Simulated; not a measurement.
Total energies of W(C(OH)H)(CO)5 (C₆H₂O₆W) from the program at PBE-D4/def2-TZVP, gas phase (1 Eh = 27.2114 eV = 2625.5 kJ/mol). The reference geometry is relaxed at PBE0-D4/def2-SVP.

| state | geometry | energy (Eh) |
| --- | --- | --- |
| charge 0 singlet | reference | -748.01113 |
| charge 1 doublet | reference | -747.71914 |
| charge -1 doublet | reference | -748.04449 |
| charge 0 triplet | relaxed at PBE0-D4/def2-SVP | -747.94284 |

In the def2 sets W takes a core potential; there is no spin–orbit coupling.

Task: Work out the vertical ionisation energy to the doublet.

Result: E(charge 1 doublet) − E(charge 0 singlet) = -747.71914 − (-748.01113) = 0.29199 Eh = 7.95 eV. For comparison, −ε of the highest occupied level is 5.52 eV at this level, 2.43 eV less.

Task: Work out the vertical electron affinity, to the doublet.

Result: E(charge 0 singlet) − E(charge -1 doublet) = -748.01113 − (-748.04449) = 0.03336 Eh = 0.91 eV. The basis lacks diffuse functions, which makes affinities too small.

Task: Give the fundamental gap IE − EA, the Mulliken electronegativity (IE + EA)/2 and the hardness (IE − EA)/2.

Result: From the values in Eh: IE − EA = 0.29199 − 0.03336 = 0.25863 Eh = 7.04 eV; (IE + EA)/2 = 4.43 eV; (IE − EA)/2 = 3.52 eV. The HOMO–LUMO gap of the same run is 2.28 eV, 4.76 eV smaller than the fundamental gap.

Task: Which of the charge 0 states is lowest, and how far above it are the others?

Result: The singlet. triplet: -747.94284 − (-748.01113) = 0.06829 Eh = 179.3 kJ/mol. A quintet, which d6 allows, wasn't run and may lie lower. The triplet differs in its bonds from the reference.

At PBE-D4/def2-TZVP the highest occupied level of the charge -1 doublet lies above zero (up to 1.50 eV). By energy differences its removal costs 0.91 eV (vertical, to the charge 0 singlet, at PBE-D4/def2-TZVP); self-interaction error and the lack of diffuse functions both raise the level.

Time and hardware: 4 timed runs behind this (PBE-D4/def2-TZVP single point; inputs of 15 atoms) took 6.5 to 20 s of wall time each, on 4 threads of Arm Neoverse V2. Launch command: `dft run in.yaml --threads 4 --pin off --events-out ev --progress --plain --max-ram 6963MiB`. The hosts were shared, and the program was a development build.
